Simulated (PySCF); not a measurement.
Isomers of C3H4S3. All species are isolated molecules in the gas phase. One relaxed conformer stands for each flexible species; it need not be the lowest. Strings in code marks are SMILES.

Computed with PBE-D3(BJ)/def2-TZVP (PySCF). Excitations are Tamm–Dancoff values on a coarser integration grid. The basis has no diffuse functions, so Rydberg states are missing or too high.

| species | S1 oscillator strength | T1 excitation (TDA) (eV) | S1–T1 gap (TDA) (eV) | HOMO–LUMO gap (eV) |
|---|---|---|---|---|
| `S=C=CC(S)S` | 0.001 | 1.70 | 0.28 | 1.87 |
| `S(C(=C=S)S)C` | 0.010 | 1.90 | 0.42 | 2.10 |
| `C=CC1SSS1` (C–C–C–S torsion 125°) | 0.001 | 1.56 | 0.43 | 1.79 |
| `C1CC12SSS2` | 0.001 | 1.46 | 0.41 | 1.68 |
| `S(S)[C@@H](C#C)S` | 0.012 | 3.96 | 0.53 | 4.29 |
| `S=C(CC=S)S` | 0.015 | 1.67 | 0.42 | 1.87 |
| `S=CC(=S)CS` | 0.003 | 0.68 | 0.42 | 0.88 |
| `SC1=CCSS1` (H–S–C–S torsion 48°) | 0.001 | 2.38 | 0.54 | 2.67 |
